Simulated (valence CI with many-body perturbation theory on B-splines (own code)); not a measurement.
# Sb¹⁸⁺: what the settings do

Calculated by valence CI with perturbative core correlation (CI+MBPT): five valence electrons over a frozen Dirac-Fock core [Ar] 3d10, a basis of 6 s, 6 p, 5 d, 3 f, 1 g functions for each j, with the one-electron correlation potential Σ1, the two-electron term Σ2, the three-electron term Σ3, Breit, model QED; selected CI, second order for the rest, scaled by the run's own slope (own B-spline code, finite nucleus).

No measured levels were compared; by estimate levels hold to about 250 cm⁻¹ or 0.2 % of their energy and the worst to 1 %, as in measured heavy ions of charge 2 to 7; those with d or f electrons hold less well. Among the levels kept, up to 770 cm⁻¹ of a level comes from second order outside the variational space, and about a tenth of that is noise between levels of different J, which matters for small intervals.

The reference run has the lowest level (4s^2 4p1/2^2 4p3/2) J=3/2 and an ionisation energy of 511.201 eV. Its largest variational space holds 10000 state functions.

Levels are named by their leading jj configuration (3d3/2^4 stands for four electrons in 3d with j = 3/2), which in mixed levels can hold well under half, so a name can repeat and another be missing. Letters in brackets count levels of one name in rising energy.

Changed runs:
A. correlating orbitals by l 3 3 3 2 1 → 4 4 3 0 0; lowest core n in screening and Σ2 1 → 3
B. QED terms on → off
C. scale of Σ1 1 → 0; scale of Σ2 1 → 0; three-electron term on → off
D. cutoff of virtual states (hartree) 5202 → 88.17 (bad on purpose)

Excitation energies of the reference run in cm⁻¹, and shifts in cm⁻¹:

| Level | Reference | A | B | C | D |
| --- | --- | --- | --- | --- | --- |
| (4s^2 4p1/2 4p3/2^2) J=3/2 | 74697 | +3.4 | -147 | -1081 | -52 |
| (4s^2 4p1/2 4p3/2^2) J=5/2 | 96375 | +331 | -157 | -803 | -56 |
| (4s^2 4p1/2 4p3/2^2) J=1/2 | 126360 | +549 | -148 | -154 | -55 |
| (4s^2 4p3/2^3) J=3/2 | 200253 | +365 | -310 | -1673 | -112 |
| (4s 4p1/2^2 4p3/2^2) J=5/2 | 425063 | -311 | +1565 | -2827 | +253 |
| (4s 4p1/2^2 4p3/2^2) J=3/2 | 473700 | -208 | +1465 | -2568 | +233 |
| (4s 4p1/2^2 4p3/2^2) J=1/2 | 479010 | -58 | +1510 | -2239 | +238 |
| (4s 4p1/2 4p3/2^3) J=3/2 [a] | 531033 | +17 | +1331 | -2072 | +208 |
| (4s 4p1/2 4p3/2^3) J=5/2 | 554897 | +127 | +1321 | -2348 | +197 |
| (4s 4p1/2 4p3/2^3) J=1/2 | 594750 | +414 | +1286 | +452 | +211 |
| (4s 4p1/2 4p3/2^3) J=3/2 [b] | 600594 | +446 | +761 | -162 | +176 |
| (4s^2 4p1/2^2 4d3/2) J=3/2 | 614994 | +552 | +590 | +922 | +172 |
| Ionisation energy (eV) | 511.201 | -0.100 | +0.00034 | -0.987 | -0.145 |

Time and hardware: 5 timed runs behind this needed 21 to 35 s of wall time each (median 33 s), on one thread of Intel Xeon 6975P-C (Granite Rapids). The hosts were shared with other jobs.
